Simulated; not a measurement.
Computed with an electronic-structure code on PBE0-D4/def2-TZVP structures; ΔE is electronic, products minus reactants. CCSD(T)/CBS adds triple-zeta CCSD(T) − MP2 to the extrapolated MP2 energy (def2 sets, frozen cores). This one scheme is used for every species. One conformer a species, not always the lowest.

Reaction (formal exchange of groups at a C–Si bond): `C[Si]([AlH2])([SiH3])Cl` + `N[SiH](O)F` → `C[Si](N)(O)F` + `[AlH2][SiH]([SiH3])Cl`

`C[Si]([AlH2])([SiH3])Cl`:

Z-matrix (Å, degrees):
```
C
Si 1 1.875
H 1 1.092 2 110.7
H 1 1.094 2 109.9 3 119.7
H 1 1.092 2 110.9 3 -120.6
Al 2 2.452 1 117.5 3 167.1
Si 2 2.341 1 110.7 3 -55.9
Cl 2 2.110 1 107.2 3 59.0
H 6 1.587 2 119.9 1 160.6
H 6 1.589 2 119.9 1 -24.6
H 7 1.491 2 109.3 1 -66.4
H 7 1.487 2 110.3 1 174.5
H 7 1.489 2 111.1 1 53.3
```

`N[SiH](O)F`:

Cartesian coordinates in Å:
```
N 0.880 -0.769 -0.205
Si -0.124 0.530 0.232
O -1.569 0.417 -0.511
F -0.243 0.420 1.820
H 1.604 -1.088 0.418
H 1.101 -0.962 -1.167
H 0.339 1.897 -0.068
H -1.988 -0.446 -0.518
```

`C[Si](N)(O)F`:

```xyz
11

C     1.436   -0.312   -0.212
Si   -0.385   -0.212    0.085
N    -1.007    1.245   -0.507
O    -0.834   -0.283    1.659
F    -1.022   -1.521   -0.602
H     1.667   -0.201   -1.275
H     1.827   -1.280    0.109
H     1.961    0.472    0.336
H    -0.686    1.660   -1.365
H    -1.913    1.583   -0.232
H    -1.044   -1.151    2.005
```

`[AlH2][SiH]([SiH3])Cl`:

Cartesian coordinates in Å:
```
Al 1.672 0.488 1.469
Si 0.076 -0.877 0.195
Si -1.367 0.389 -1.149
Cl 1.082 -2.206 -1.056
H 3.221 0.443 1.136
H 1.113 1.444 2.607
H -0.775 -1.706 1.100
H -2.266 -0.489 -1.943
H -0.571 1.237 -2.078
H -2.186 1.278 -0.280
```

| species | CCSD(T)/CBS(def2) energy (Eh) |
| --- | --- |
| `C[Si]([AlH2])([SiH3])Cl` | -1322.85558 |
| `N[SiH](O)F` | -521.31725 |
| `C[Si](N)(O)F` | -560.59755 |
| `[AlH2][SiH]([SiH3])Cl` | -1283.57831 |

Q: Work out ΔE.

A: ΔE = (-560.59755) + (-1283.57831) − (-1322.85558) − (-521.31725) = -0.00303 Eh = -1.9 kcal/mol.

Largest T1 diagnostic among the species: 0.012.

In def2-TZVPP, CCSD(T) changes the Hartree–Fock value by +1.2 kcal/mol (the triples alone add +0.4 kcal/mol) and MP2 changes it by +2.1 kcal/mol.

Wall times of runs on species here (8 to 13 atoms): PBE0-D4/def2-TZVPP single point (4 runs), 1.4 to 6.5 s each on 2 to 4 threads; PBE0-D4/def2-TZVP vibrational analysis (3 runs), 73 s to 4.3 min each on 2 to 4 threads; PBE0-D4/def2-TZVP relaxation (4 runs), 16 s to 5.1 min each on 2 to 4 threads; CCSD(T)/def2-TZVPP single point (4 runs), 3.2 s to 15 min each on 2 to 4 threads, plus one NVIDIA H100 GPU for one of the runs. They ran on various AMD EPYC, Arm Neoverse and Intel Xeon processors. The hosts and some GPUs were shared, so the times are rough. The program was a development build.
